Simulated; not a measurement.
A set of 12 reactions (substitution), with CCSD(T)/CBS values in kJ/mol:

```
                                                                       reaction     ΔE
                                     `CC(C)(F)F` + H₂Se → `CC(F)(F)[SeH]` + CH₄   31.9
                               `CN[CH2][SnH3]` + HCl → `Cl[CH2][SnH3]` + CH₃NH₂   -1.5
`COC(C)C` + `[NH2][Hf]([F])([Cl])[Cl]` → `CC(C)[NH][Hf]([F])([Cl])[Cl]` + CH₃OH   -4.0
                      `SC[SiH2]SS` + `F[SiH]1CN1` → `F[SiH]1CN1CS` + `[SiH3]SS`   43.4
                                  `C=NC[O][SbH2]` + NH₃ → `NC[O][SbH2]` + `C=N`   14.3
                                            `CCC=O` + `C=CS` → `C=CSC=O` + `CC`  -27.2
                                           `CCCCCCCO` + HCl → `CCCCCCl` + `CCO`   12.2
                                 `C=C(N)[SiH3]` + CH₃SH → `C=C([SiH3])SC` + NH₃  -24.3
                                       `C#CC(=C)C` + CH₃SH → `C#CC(=C)SC` + CH₄   -3.9
                                        `CCC(=O)O` + `OCF` → `COCF` + `CC(=O)O`   44.1
              `C=C[SiH](N)OC` + `B[NH][GeH3]` → `B[N]([GeH3])C=C` + `CO[SiH2]N`   44.9
                                            `CCC` + `OB(F)F` → `CCOB(F)F` + CH₄   32.1
```

Calculated with an electronic-structure code (gas phase, PBE0-D4/def2-TZVP geometries, no zero-point term in ΔE). CCSD(T)/CBS adds triple-zeta CCSD(T) − MP2 to the extrapolated MP2 energy (def2 sets, frozen cores). This one scheme is used for every species. Functionals use def2-TZVPP. B3LYP here is the variant with VWN-RPA as its local correlation; programs differ in this. def2 core potentials past Kr. For Ge, Hf, Sb, Se, Sn outer-core shells are correlated without core-valence functions, which leaves a few kJ/mol of doubt a bond. Scalar relativity is left out up to krypton. Each species was taken in one conformer, which may not be the lowest.

**Question.** Give the mean, mean absolute and largest difference (level minus CCSD(T)/CBS, kJ/mol) for: PBE-D4, PBE0-D4, ωB97M-V, B2PLYP, PBE, r2SCAN, PBE0, B3LYP, SCS-MP2/def2-TZVPP, CCSD/def2-TZVPP, CCSD(T)/def2-TZVPP, HF/CBS(def2), MP2/CBS(def2), CCSD/CBS(def2). (An estimate is asked.)

**Answer.** The program gave:
```csv
level,mean,mean absolute,largest
PBE-D4,-4.9,6.8,-18.3
PBE0-D4,-1.4,3.4,-8.0
ωB97M-V,0.5,2.7,8.4
B2PLYP,-1.5,4.5,10.4
PBE,-3.9,7.7,-17.1
r2SCAN,-3.0,6.0,-16.1
PBE0,-0.5,4.5,13.8
B3LYP,-1.5,7.6,18.7
SCS-MP2/def2-TZVPP,-0.8,1.4,-3.5
CCSD/def2-TZVPP,2.4,3.6,7.6
CCSD(T)/def2-TZVPP,0.4,1.9,4.1
HF/CBS(def2),4.7,12.5,23.9
MP2/CBS(def2),-1.5,3.8,-7.7
CCSD/CBS(def2),2.0,2.4,6.3
```

The largest T1 diagnostic in the set is 0.016, for `C=CSC=O` (customary mark 0.02).

CCSD(T)/CBS is a level of theory with its own doubt, and the functionals carry their triple-zeta basis error, so these figures describe this set and don't rank the functionals.

Wall times of runs on species here (2 to 24 atoms): PBE-D4/def2-TZVPP single point (43 runs), 0.25 to 19 s each on 2 to 4 threads, plus one NVIDIA H100 GPU for 6 of the runs; B97M-V/def2-TZVPP single point (35 runs), 0.7 to 15 s each on 2 to 4 threads, plus one NVIDIA H100 GPU for 3 of the runs; PBE0-D4/def2-TZVP relaxation (43 runs), 0.65 to 82 s each on 2 to 4 threads, plus one NVIDIA H100 GPU for 7 of the runs; PBE0-D4/def2-TZVP vibrational analysis (33 runs), 1.5 s to 4.2 min each on 2 to 4 threads, plus one NVIDIA H100 GPU for one of the runs. They ran on various AMD EPYC, Arm Neoverse and Intel Xeon processors (where recorded). Some hosts and some GPUs were shared, and the program was a development build.
